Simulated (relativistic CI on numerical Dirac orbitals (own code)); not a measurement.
Method of calculation: Dirac-Coulomb-Breit CI, separate exchange-only KLI orbitals for each configuration, a model potential for QED, unscaled Slater integrals (own radial code, finite nucleus).

The strongest absorption lines from the ground level of an ion, among the configurations computed and to levels below about 6140 eV (vacuum wavelength in nm, gf): 0.22507 (1.1), 0.22540 (0.73), 0.22701 (1.4), 0.22744 (0.67), 0.22829 (1.8), 0.24706 (1), 0.24775 (0.7), 0.99096 (1.6).

Which ion is it?
A. Mc91+
B. Md75+
C. Mc89+
D. Mc87+

C. Mc89+ has 26 electrons and the ground level 3s2.3p6.3d8 3F_4; the strongest line goes to 3s2.3p5.3d8.4s 3G°_5. The pattern of lines fixes the number of electrons, and along that sequence the line energies rise steadily with the charge (about as its square where n changes within one kind of shell, about linearly where n is kept but much faster in heavy ions where fine structure, which grows about as Z⁴, sets the gap, and irregularly where shells cross), which fixes Z. Configurations outside the model, such as inner-shell arrays, can give stronger lines. At this charge energies of transitions that change n are usually good to better than 1 %, and those within a shell (Δn = 0) to a few per cent.

LS names give the leading component of a level, which can be under half, so a name can repeat, a term be missing and a line seem to break the LS rules.

Timing: the run behind this took 0.7 s of wall time on one thread (processor not recorded).
